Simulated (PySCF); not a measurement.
Species: C9H10O2.
Bonds: C1–O2, O2–C3, C3–C4 (aromatic), C4–C5 (aromatic), C5–C6 (aromatic), C6–C7, C7–C8, C7–O9 (double), C6–C10 (aromatic), C10–C11 (aromatic), C3–C11 (aromatic). Hydrogens: H12, H13, H14 on C1; H15 on C4; H16 on C5; H17, H18, H19 on C8; H20 on C10; H21 on C11.

Level: PBE0/pcSseg-1 in PySCF, non-relativistic, on one gas-phase PBE0-D3(BJ)/def2-SVP geometry that isn't relaxed in the solvent. The solvent is an IEF-PCM continuum (van der Waals radii × 1.2). The model holds no explicit solvent molecules, cavitation or dispersion.

Gas phase at PBE0/pcSseg-1: HOMO -6.76 eV, LUMO -1.34 eV, dipole 3.32 D.

**Question.** What does the continuum do to the energy, the frontier levels and the dipole at PBE0/pcSseg-1 in chloroform and dimethylsulfoxide?

**Answer.** 
```tsv
solvent	ε	E(solvent) − E(gas) (kcal/mol)	polarisation term (kcal/mol)	distortion of the solute (kcal/mol)	HOMO (eV)	LUMO (eV)	dipole (D)
chloroform	4.711	-5.74	-6.48	0.74	-6.77	-1.42	4.04
dimethylsulfoxide	46.83	-8.05	-9.55	1.50	-6.79	-1.47	4.32
```

The polarisation term is half the interaction of the solute with the surface charges that it induces; the rest is the cost of distorting the solute's density. The sum is the electrostatic part of solvation alone. From chloroform to dimethylsulfoxide the lowering changes by a factor 1.40, Onsager's factor (ε − 1)/(2ε + 1) by 1.36 and ε itself by 9.9.

**Question.** Which radius a makes the point-dipole formula ΔE = −[(ε − 1)/(2ε + 1)]·μ²/a³ give the value in dimethylsulfoxide, with the gas-phase dipole?

**Answer.** μ = 1.305 au and |ΔE| = 0.01283 Eh give a = 2.12 Å; the farthest nucleus lies 4.82 Å from the centroid of the nuclei, so such a sphere wouldn't even hold the nuclei. The formula assumes a rigid point dipole at the centre of a sphere.

**Question.** Which Hirshfeld charges (PBE0/pcSseg-1) respond most in chloroform (means over atoms taken as equivalent)?

**Answer.** 
```json
{"atoms": "O9", "environment": "ketone oxygen", "gas (e)": "-0.240", "solvent (e)": "-0.271", "change": "-0.031"}
{"atoms": "H15/H21", "environment": "aromatic hydrogen", "gas (e)": "+0.049", "solvent (e)": "+0.055", "change": "+0.006"}
{"atoms": "C6", "environment": "substituted aromatic carbon", "gas (e)": "-0.037", "solvent (e)": "-0.043", "change": "-0.006"}
{"atoms": "O2", "environment": "aryl ether oxygen", "gas (e)": "-0.099", "solvent (e)": "-0.104", "change": "-0.005"}
{"atoms": "H12/H13/H14", "environment": "methyl hydrogen", "gas (e)": "+0.050", "solvent (e)": "+0.055", "change": "+0.005"}
{"atoms": "H17/H18/H19", "environment": "methyl hydrogen", "gas (e)": "+0.051", "solvent (e)": "+0.056", "change": "+0.005"}
```

**Question.** Which Mayer bond orders change most in chloroform?

**Answer.** 
```json
{"bond": "C7–O9", "length (Å)": "1.213", "gas": "1.986", "solvent": "1.954", "change": "-0.032"}
{"bond": "C6–C10", "length (Å)": "1.399", "gas": "1.417", "solvent": "1.397", "change": "-0.020"}
{"bond": "C1–O2", "length (Å)": "1.402", "gas": "0.907", "solvent": "0.893", "change": "-0.014"}
{"bond": "C7–C8", "length (Å)": "1.510", "gas": "1.052", "solvent": "1.066", "change": "+0.014"}
{"bond": "C3–C4", "length (Å)": "1.403", "gas": "1.363", "solvent": "1.353", "change": "-0.010"}
{"bond": "C6–C7", "length (Å)": "1.490", "gas": "0.956", "solvent": "0.966", "change": "+0.010"}
{"bond": "C10–C11", "length (Å)": "1.389", "gas": "1.448", "solvent": "1.457", "change": "+0.009"}
{"bond": "O2–C3", "length (Å)": "1.343", "gas": "1.031", "solvent": "1.036", "change": "+0.005"}
```

**Question.** How do the nuclear quadrupole coupling constants eQVzz/h respond in chloroform?

**Answer.** 
| nucleus | Q (barn) | gas (MHz) | solvent (MHz) | η gas | η solvent |
| --- | --- | --- | --- | --- | --- |
| 17O at O2 | -0.0256 | -11.46 | -11.29 | 0.60 | 0.59 |
| 17O at O9 | -0.0256 | 11.78 | 11.45 | 0.40 | 0.34 |

The values belong to the conformer `[CH3:1][O:2][c:3]1[cH:4][cH:5][c:6]([C:7]([CH3:8])=[O:9])[cH:10][cH:11]1`: C1–O2–C3–C4 180°, C5–C6–C7–C8 1°.

Run times: 3 timed runs behind this (PBE0/pcSseg-1 NMR shielding; inputs of 21 atoms) took 26 to 61 s of wall time each, on 1 to 2 threads of Arm Neoverse V1 or Intel Xeon 6975P-C. The hosts were shared with other jobs, which can slow a run.
